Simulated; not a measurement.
```yaml
crystal:
  periodic: [false, false, false]
  atoms:
    - {symbol: Ge, position_ang: [-1.847999, 2.754546, -0.951475]}
    - {symbol: Ge, position_ang: [0.422924, 0.074154, -2.597160]}
    - {symbol: Ge, position_ang: [-1.613992, 1.101344, 1.067262]}
    - {symbol: Ge, position_ang: [2.270926, 0.389707, 1.269625]}
    - {symbol: Ge, position_ang: [-1.372607, -1.448637, 2.103026]}
    - {symbol: Ge, position_ang: [0.715363, 3.030803, -0.187363]}
    - {symbol: Ge, position_ang: [0.426550, -3.173968, -0.153599]}
    - {symbol: S, position_ang: [-1.555525, 0.436067, -1.189336]}
    - {symbol: S, position_ang: [1.024494, -1.551470, 1.685873]}
    - {symbol: S, position_ang: [0.507259, 1.904602, 1.913063]}
    - {symbol: S, position_ang: [-1.840967, -2.642337, 0.240116]}
    - {symbol: S, position_ang: [1.946550, 1.212961, -1.050737]}
    - {symbol: S, position_ang: [0.917035, -2.087772, -2.149274]}
basis:
  gaussian: {orbitals: def2-TZVP, initial_orbitals: start.molden}
total_charge: -1
magnetization: {spin_polarized: true, initial_magnetization: 1}
hamiltonian: {xc: pbe0, dispersion: d4}
scf: {omitted_lower_state_checks: [starts]}
output: {orbitals: {seedname: orbitals}}
```

The file start.molden holds the orbitals of an earlier run on this structure, at another level or in another basis.

```sh
$ dft run in.yaml --threads 4 --pin off --events-out ev --progress --plain --max-ram 6963MiB
```

Question: Does this run fit into the memory that it is given?

Answer: No. It has 558 basis functions, and the program plans for 16 GiB where 7 GiB are given.

Cost: the PBE0-D4/def2-TZVP single point behind this (13 atoms in its input) lasted 26 s of wall time on 4 threads of Arm Neoverse N1. The host was shared, and the program was a development build.
